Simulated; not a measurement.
Molecule: H$_{4}$S$_{2}$, net charge 1, doublet state. It need not be the lowest isomer of its formula. 
Coordinates optimised at B3LYP-D3(BJ)/def2-TZVP:
SMILES: S.[SH2+]
```xyz
6

S     -0.0036    -0.1427    -1.4247
H      0.9804     0.7780    -1.5092
H     -0.9766     0.7900    -1.5056
S      0.0050     0.1427     1.4247
H      0.9657    -0.8026     1.5058
H     -0.9910    -0.7651     1.5090
```
Charge +1, spin multiplicity 2.

Property: vertical electron affinity (to the singlet state of charge +0; a negative value means that the extra electron is unbound and the number depends on the basis; each state is the SCF solution reached for its spin), in eV. Valence correlation only, unless marked. Open shells are spin-unrestricted. No spin-orbit coupling. Non-relativistic. CBS marks a two-point X^-3 extrapolation of the correlation energy; Hartree-Fock from the larger set. The bracket is a focal-point correction in the basis named.

| level | program | vertical electron affinity (eV) |
|---|---|---|
| SVWN5/def2-TZVPD | unnamed code | 7.87 |

**Question.** What does RI-MP2/CBS(aug-cc-pV(T+d)Z,aug-cc-pV(Q+d)Z)+[CCSD(T)-MP2]/aug-cc-pV(T+d)Z give?

**Answer.** 8.30 eV
